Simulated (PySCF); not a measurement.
Compounds:

A. SMILES O=Cc1nnco1
B. `InChI=1S/C7H11ClSi/c1-4-6-7(3,8)9-5-2/h5H,2,9H2,1,3H3/t7-/m1/s1`
C. SMILES C12([C@@H](N=C)CCC1)CCC2
D. SMILES C[C@]1(C(F)(F)F)CCO1
E. SMILES [Si@@H](C(C)=O)(N)N([SiH3])[SiH3]

Spectrum 1. ¹³C{¹H} NMR (computed): δ 183.0 (CH), 170.0 (C), 159.8 (CH).

Spectrum 2. ¹³C{¹H} NMR (computed): δ 251.5 (C), 38.4 (CH3).

Spectrum 3. ¹³C{¹H} NMR (computed): δ 135.3 (C), 85.4 (C), 68.1 (CH2), 30.7 (CH2), 23.2 (CH3).

Spectrum 4. ¹³C{¹H} NMR (computed): δ 145.4 (CH2), 139.6 (CH), 93.7 (C), 88.0 (C), 52.1 (C), 32.2 (CH3), 5.2 (CH3).

Spectrum 5. ¹³C{¹H} NMR (computed): δ 152.5 (CH2), 91.0 (CH), 48.0 (C), 46.5 (CH2), 39.7 (CH2), 39.0 (CH2), 32.0 (CH2), 29.2 (CH2), 15.8 (CH2).

Computed data (PySCF 2.14): GFN2-xTB geometry, J couplings at B3LYP/pcJ-1, NMR shieldings at PBE0/pcSseg-1/GIAO. In vacuum, fast rotation and ring inversion assumed for equivalent nuclei, no relativistic terms, a single conformation.

References, each an isolated molecule treated in the same way: TMS for ¹³C (186.93 ppm). Splittings of carbon signals by F and P are missing where no couplings were computed. Shifts are as computed. Against solution values, carbons near 30 ppm lie about +3 ppm off and those near 130 ppm about +5 ppm; carbons on Cl a further +6 ppm. Of 1211 compounds with measured shifts, 218 miss one by over three times the rms of a fit or turn the order of signals round; such compounds aren't used in these exercises. Carbons bonded to Cl come out too deshielded.

Q: Match each spectrum to its structure.

A: 1–A, 2–E, 3–D, 4–B, 5–C.

- Spectrum 1 (A): 3 ¹³C signals; δC 183.0 is an aldehyde carbonyl carbon; δC 170.0 is a substituted aromatic carbon next to the ring oxygen.
- Spectrum 2 (E): 2 ¹³C signals; δC 38.4 is a methyl carbon α to a carbonyl; δC 251.5 is a carbonyl carbon.
- Spectrum 3 (D): 5 ¹³C signals; δC 135.3 is a CF3 carbon; δC 85.4 is a fully substituted sp3 carbon bonded to O.
- Spectrum 4 (B): 7 ¹³C signals; δC 145.4 is a terminal =CH2 carbon; δC 139.6 is an alkene CH.
- Spectrum 5 (C): 9 ¹³C signals; δC 91.0 is an sp3 CH bonded to N; δC 48.0 is a quaternary sp3 carbon in a ring.

Wall times: B3LYP/pcJ-1 indirect spin-spin coupling (9 atoms), 35 s; PBE0/pcSseg-1 NMR shielding (5 runs, 9 to 25 atoms), 8.7 s to 1.7 min each. They ran on one thread of various Arm Neoverse processors (where recorded). The times give a sense of scale, and aren't a controlled comparison. Some hosts were shared with other jobs.
